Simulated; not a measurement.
Gas-phase electronic energies from the program, PBE0-D4/def2-TZVP geometries. CCSD(T)/CBS is the MP2 limit (def2-TZVPP, def2-QZVPP) plus CCSD(T) − MP2 in def2-TZVPP, frozen cores. DFT in def2-TZVPP. def2 core potentials past Kr. For Ga, Te outer-core shells are correlated without core-valence functions, which leaves a few kJ/mol of doubt a bond. Scalar relativity is left out up to krypton. One conformer a species, not always the lowest.

Consider the substitution at a C–Ga bond: `[CH3][GaH][CH3]` + `[CH3][Zn][TeH]` → `[CH3][Zn][Te]C` + `[CH3][GaH2]`.

```tsv
level	ΔE (eV)
r2SCAN0-D4	0.45
MP2/def2-TZVPP	0.43
```

(1) What does CCSD(T)/CBS give? (Best estimate.)

Largest T1 diagnostic among the species: 0.013.

Answers

(1) Computed: +0.42 eV. The listed levels differ from it by 0.03, 0.01 eV.

Leaving LDA and LC-ωPBE aside and taking each functional with its dispersion term where it has one, the values, not all of them listed here, spread over 0.09 eV, from BLYP-D4 to r2SCAN0-D4. LDA lies +0.06 eV from PBE without D4. At CCSD(T), def2-SVP lies +0.05 eV from the extrapolated value and def2-TZVPP +0.02 eV. From BLYP to BHLYP (50 % exact exchange), in def2-TZVPP and without D4, ΔE moves by +0.04 eV.

Wall-clock times of runs on species here (7 to 10 atoms): BLYP-D4/def2-TZVPP single point (4 runs), 1.2 to 1.6 s each; PBE0-D4/def2-TZVP vibrational analysis (4 runs), 51 s to 2.1 min each. They ran on 2 to 4 threads of Arm Neoverse V2 or Intel Xeon Platinum 8488C (where recorded). Some hosts were shared, so the times are rough. The program was a development build.
